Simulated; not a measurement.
Fl, configuration [Rn] 5f14 6d8 7s2 7p2 6f2 (a chosen configuration; the ground configuration is not known). Method: Dirac Kohn-Sham, PBE, spin-unpolarised, spherical densities, finite nucleus; open shells are shared between the two j in proportion to 2j + 1; Fermi nuclear charge, rms radius 6.1 fm (estimated from 0.836 A^(1/3) + 0.57 fm); computed with a radial shooting solver on a logarithmic mesh with Libxc functionals.

Spin-orbit splittings of the eigenvalues, e(l+1/2) - e(l-1/2), with zeta = 2 splitting/(2l+1) and mean radii in bohr:

shell  occ.  splitting (eV)  zeta (eV)  <r> j=l-1/2  <r> j=l+1/2
2p        6           12010       8009      0.02992      0.04369
3p        6            2913       1942      0.09524       0.1198
3d       10           485.8      194.3       0.1020       0.1085
4p        6           834.7      556.5       0.2170       0.2615
4d       10           132.1      52.82       0.2527       0.2643
4f       14           39.08      11.16       0.2434       0.2488
5p        6           241.9      161.3       0.4437       0.5302
5d       10           33.81      13.53       0.5583       0.5835
5f       14           7.386      2.110       0.6657       0.6812
6p        6           53.26      35.50       0.9367        1.155
6d        8           4.790      1.916        1.424        1.513
6f        2        0.009776   0.002793        9.537        9.694
7p        2           7.041      4.694        2.323        2.975
7d        0          0.2816     0.1126        5.042        5.414

The run behind this took 0.35 s (wall time) on one thread (processor not recorded).
